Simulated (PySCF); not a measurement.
The aim was a calculation of H3BN (SMILES B[NH]), doublet, at a GFN2-xTB geometry with HF/3-21G (PySCF).

Input for PySCF:
```python
from pyscf import gto, scf

mol = gto.Mole()
mol.atom = '''
    B    -0.65587946    0.14196566    0.01662518
    N     0.60502837   -0.19409535   -0.01952649
    H    -1.52568697   -0.65179993   -0.02650347
    H    -1.00555975    1.27397698    0.09559561
    H     1.57544545    0.02666206   -0.01553258
'''
mol.basis = '3-21g'
mol.spin = 1
mol.verbose = 4
mol.build()

mf = scf.UHF(mol)
mf.kernel
print('E =', mf.e_tot)
```

What the program printed (banner, timings and long lists left out):

```
PySCF version 2.14.0

[INPUT] verbose = 4
[INPUT] num. atoms = 5
[INPUT] num. electrons = 15
[INPUT] charge = 0
[INPUT] spin (= nelec alpha-beta = 2S) = 1
[INPUT] symmetry False subgroup None
[INPUT] Mole.unit = angstrom
[INPUT] Symbol           X                Y                Z      unit          X                Y                Z       unit  Magmom
[INPUT]  1 B     -0.655879460000   0.141965660000   0.016625180000 AA   -1.239432550128   0.268276216493   0.031417036972 Bohr   0.0
[INPUT]  2 N      0.605028370000  -0.194095350000  -0.019526490000 AA    1.143337916892  -0.366787053552  -0.036899718274 Bohr   0.0
[INPUT]  3 H     -1.525686970000  -0.651799930000  -0.026503470000 AA   -2.883130525118  -1.231723355711  -0.050084299651 Bohr   0.0
[INPUT]  4 H     -1.005559750000   1.273976980000   0.095595610000 AA   -1.900232529386   2.407467581201   0.180649521611 Bohr   0.0
[INPUT]  5 H      1.575445450000   0.026662060000  -0.015532580000 AA    2.977160424692   0.050383991317  -0.029352322208 Bohr   0.0

nuclear repulsion = 27.5807578250449
number of shells = 16
number of NR pGTOs = 39
number of NR cGTOs = 24
basis = 3-21g
ecp = {}
E = 0
```

Question: What went wrong, and how is it mended?

Answer: mf.kernel was named but not called. No SCF is run; the script ends without an error and prints an energy of 0. Mend: mf.kernel().
```diff
 mf = scf.UHF(mol)
-mf.kernel
-print('E =', mf.e_tot)
+mf.kernel()
+mf.analyze()
```
The mended run converges to -80.38993 Eh.
